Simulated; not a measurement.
cis-Fe(H2O)2(hfac)2 (C₁₀H₆F₁₂FeO₆). The state is a quintet with charge 0. Geometry PBE-D4/def2-SVP, basis def2-TZVP.

```xyz
35

Fe   -0.345   -0.192    0.410
O    -1.747   -1.647    1.368
H    -1.914   -1.126    2.182
H    -1.044   -2.271    1.653
O    -0.986    0.838    2.399
H    -1.573    1.429    1.870
H    -0.304    1.424    2.779
O    -0.480   -0.872   -1.435
C    -1.301   -0.545   -2.350
C    -1.083   -1.287   -3.681
F    -1.222   -2.616   -3.499
F     0.161   -1.056   -4.144
F    -1.963   -0.902   -4.632
C    -2.340    0.406   -2.251
C    -2.573    1.130   -1.074
C    -3.712    2.160   -1.025
F    -3.228    3.372   -0.678
F    -4.619    1.799   -0.090
F    -4.353    2.284   -2.204
O    -1.925    1.029    0.027
H    -2.975    0.593   -3.124
O     0.862   -1.454    1.482
C     2.122   -1.352    1.671
C     2.733   -2.547    2.422
F     2.125   -2.696    3.621
F     4.056   -2.403    2.641
F     2.543   -3.683    1.720
C     2.950   -0.288    1.280
C     2.441    0.825    0.576
C     3.395    1.967    0.179
F     3.010    3.114    0.782
F     3.362    2.164   -1.152
F     4.673    1.718    0.537
O     1.234    1.011    0.220
H     4.018   -0.327    1.518
```

```
run  HOMO (eV)  LUMO (eV)
  A      -4.91      -3.91
  B      -5.17      -3.68
  C      -6.49      -3.03
  D      -5.15      -3.86
  E      -8.31      -2.04
  F      -5.03      -4.09
```

Single mean-field runs in def2-TZVP are fitted with def2-universal-jkfit.

HOMO and LUMO are taken over both spins.

The runs used B97M-V, BHLYP, PBE, PBE0, r2SCAN, revPBE. Estimate which is which.

A revPBE (0 % exact exchange); B B97M-V (0 % exact exchange); C PBE0 (25 % exact exchange); D r2SCAN (0 % exact exchange); E BHLYP (50 % exact exchange); F PBE (0 % exact exchange). Exact exchange lowers occupied and raises empty levels; among semilocal functionals meta-GGAs tend to open the gap a little, and such runs are hard to tell apart. The gap grows from 0.94 eV (PBE) to 6.27 eV (BHLYP). At r2SCAN-D4/def2-TZVP the charge 0 quintet is spin-contaminated (final ⟨S²⟩ up to 6.14, 6.00 for a pure state).

Timing: 6 timed runs behind this (inputs of 35 atoms) took 12 to 24 s of wall time each (median 18 s), on one NVIDIA H100 GPU, with 2 threads of AMD EPYC 7R13. Among them: PBE-D4/def2-TZVP single point, 12 s; r2SCAN-D4/def2-TZVP single point, 13 s; B97M-V/def2-TZVP single point, 23 s. Launch command: `dft run in.yaml --threads 2 --pin off --events-out ev --progress --plain --max-ram 22528MiB --backend cuda --devices 0, --max-vram 18GiB`. Each time covers all that its run computed. The hosts and some GPUs were shared, and the program was a development build.
